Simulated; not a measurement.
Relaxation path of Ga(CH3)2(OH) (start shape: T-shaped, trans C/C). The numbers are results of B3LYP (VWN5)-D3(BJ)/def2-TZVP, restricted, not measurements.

```xyz
11

Ga    -0.3835     0.0000    -0.0799
C     -0.3835     0.0000     1.9258
H     -1.4110     0.0000     2.2896
H      0.1302    -0.8898     2.2896
H      0.1302     0.8898     2.2896
C     -0.3835     0.0000    -2.0856
H      0.6440     0.0000    -2.4495
H     -0.8973    -0.8898    -2.4495
H     -0.8973     0.8898    -2.4495
O      1.5209     0.0000    -0.0799
H      1.9308     0.0000     0.7992
```
Charge 0, spin multiplicity 1.

Energy above the end point at the optimiser's evaluations (trial steps that it rejected included):

| evaluation | kcal/mol |
|---|---|
| 1 | 21.95 |
| 2 | 9.22 |
| 3 | 4.44 |
| 4 | 1.75 |
| 5 | 0.44 |
| 6 | 0.17 |
| 7 | 0.01 |
| 8 | 0.01 |
| 9 | 0.00 |
| 10 | 0.00 |

Distances along the way (Å):

| evaluation | Ga1–O10 | Ga1–C6 | Ga1–C2 |
|---|---|---|---|
| 1 | 1.90 | 2.01 | 2.01 |
| 2 | 1.87 | 2.01 | 2.02 |
| 4 | 1.82 | 1.99 | 2.00 |
| 6 | 1.82 | 1.97 | 1.98 |
| 8 | 1.81 | 1.97 | 1.98 |
| 10 | 1.81 | 1.97 | 1.98 |

Outcome: the intended bonds are there, in a shape that is trigonal planar; very flat minimum (lowest mode 14 cm⁻¹; its symmetry is not resolved) (Cs).
